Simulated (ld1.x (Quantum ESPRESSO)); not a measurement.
## neptunium, TM: configuration errors across variants

```json
{
 "Element": "neptunium",
 "Generator": "ld1.x (Quantum ESPRESSO) 7.5",
 "Type": "norm-conserving Troullier–Martins (Kleinman–Bylander form)",
 "Functional": "PW91",
 "Relativity": "scalar-relativistic",
 "Frozen core": "[Xe] 4f14 5d10",
 "Valence charge": "15",
 "Reference configuration": "5f4 6s2 6p6 6d1 7s0 7p0 (charge +2)",
 "Partial waves": "6p (bound): rc 2.70 bohr; 6d (bound): rc 2.25 bohr; 5f (bound): rc 1.60 bohr; 6s (bound): rc 1.60 bohr",
 "Local potential": "the s channel",
 "Core correction": "a·sin(br)/r model core inside 0.95 bohr"
}
```

All-electron excitation energies from the reference (eV): (1) 5f4 6s2 6p6 6d1 7s2 7p0 -19.153; (2) 5f4 6s2 6p6 6d1 7s1 7p0 -12.289; (3) 5f4 6s2 6p6 6d0 7s0 7p0 18.425; (4) 5f3 6s2 6p6 6d2 7s1 7p0 -8.577; (5) 5f5 6s2 6p6 6d1 7s0 7p0 -11.809; (6) 5f4 6s2 6p6 6d0 7s2 7p1 -17.572; (7) 5f4 6s2 6p6 6d1 7s0 7p2 -12.346.

Tests that are not counted but printed errors over 1 eV. “wave 6p (bound): rc 2.70 bohr becomes 6p (bound): rc 1.62 bohr”: 5f4 6s2 6p6 6d0 7s2 7p1 (pseudo-atom not self-consistent, printed error +104 eV); 5f4 6s2 6p6 6d1 7s0 7p2 (solver errors, printed error -7.6 eV).

2 further variants failed, have other tests or another functional or relativity, and are left out.

Errors AE − PS in meV (a dash: test not solved or not reliable):

```tsv
change	(1)	(2)	(3)	(4)	(5)	(6)	(7)	bound ghosts
base	+179	+115	-14	+145	-39	+259	+116	none
core correction a·sin(br)/r model core inside 0.62 bohr	+179	+115	-14	+144	-39	+259	+116	none
wave 6d (bound): rc 2.25 bohr becomes 6d (bound): rc 3.48 bohr	+179	+115	-16	+159	-35	+258	+116	none
wave 6p (bound): rc 2.70 bohr becomes 6p (bound): rc 1.62 bohr	+178	+115	-13	+100	-79	–	–	none
```

Problem. Give the same row for: wave 6s (bound): rc 1.60 bohr becomes 6s (bound): rc 1.76 bohr.

Solution. +373, +242, -14, +326, -33, +494, +126; bound ghosts: none.

Cost: 5 timed runs behind this took 4 to 5.6 s of wall time each (median 4.1 s), on one thread (processor not recorded).
